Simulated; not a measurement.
All-electron atom: neutral arsenic in [Ar] 3d9 4s2 4p3 5p1 (not the ground configuration). Calculated with a radial shooting solver on a logarithmic mesh with Libxc functionals: Dirac Kohn-Sham, SOGGA, spin-unpolarised, spherical densities, finite nucleus; open shells fill j = l - 1/2 first; Fermi nuclear charge, rms radius 4.0968 fm.

Normalised radial functions P(r) = r R(r) (large component), r in bohr:

```
   r/bohr * 5p1/2, o 5p3/2 (the largest magnitude, 0.385, reaches the edge; | marks zero, & curves that meet)
 0.006143                             &
  0.00977                             &
  0.01554                             &
  0.02471                             |&
  0.03931                             |o*
  0.06251                             | o*
  0.09942                             |  &
   0.1581                             | &
   0.2535                           *o|
   0.4032                        &    |
   0.6412                          o* |
     1.02                             |     &
    1.622                             |         &
     2.58                             | &
    4.103              *o             |
    6.525  &                          |
    10.38         &                   |
     16.5                        &    |
    26.25                             &
```

5p1/2: eigenvalue -1.225 eV, 3 radial nodes at r = 0.213, 0.742, 2.71 bohr, <r> = 8.13 bohr, 90 % of the charge inside 11.8 bohr. 5p3/2 (empty): eigenvalue -1.205 eV, 3 radial nodes at r = 0.217, 0.755, 2.76 bohr, <r> = 8.20 bohr, 90 % of the charge inside 11.9 bohr.

Time and hardware: the run behind this took 0.16 s of wall time on one thread (processor not recorded).
